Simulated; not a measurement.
The rutherfordium ion Rf+ inside a hard spherical wall (all orbitals vanish at R), configuration held at [Rn] 5f14 6d1 7s2 and not refilled when levels cross. Calculated with a radial shooting solver on a logarithmic mesh with Libxc functionals: scalar-relativistic Kohn-Sham, PBEsol, spin-unpolarised, spherical densities, point nucleus. Eigenvalues in eV, with the zero of energy where the potential of the charges vanishes at infinity; a dash marks a level that is unbound or too diffuse for the functional's potential to be trusted. A positive occupied level is held by the wall or, in an anion where self-interaction has pushed it up, behind a barrier. The pressure on the wall is -dE/dV.

R (bohr)  E (hartree)  kinetic (hartree)    e(6p)    e(5f)    e(7s)   e(6d)  e(7p, empty)  e(7d, empty)  pressure (GPa)
free      -38515.7788          48592.453  -41.767  -25.870  -12.563  -9.426        -6.303             -               0
20        -38515.7788          48592.453  -41.767  -25.870  -12.563  -9.426        -6.303             -        < 0.0001
15        -38515.7788          48592.453  -41.767  -25.870  -12.563  -9.426        -6.303             -        < 0.0001
10        -38515.7787          48592.454  -41.762  -25.865  -12.559  -9.421        -6.267        -1.123         0.00224
8         -38515.7774          48592.470  -41.694  -25.796  -12.503  -9.360        -6.018         0.525          0.0783
6         -38515.7515          48592.689  -41.043  -25.116  -11.836  -8.732        -4.260         6.079            2.53
5         -38515.6664          48593.232  -39.859  -23.854  -10.218  -7.443        -0.840        13.683            14.8
3.5       -38514.7666          48597.750  -34.373  -17.733    2.041   0.243        20.543        49.117             309
3         -38513.4140          48604.132  -29.026  -11.803   16.844   8.481        43.132        80.881            1110
2.5       -38509.5378          48621.438  -16.755    0.757   51.888  27.087        91.625        143.43            4880

Timing: 10 timed runs behind this took 0.27 to 0.32 s of wall time each (median 0.29 s), on one thread of Arm Neoverse N1. The hosts were shared with other jobs.
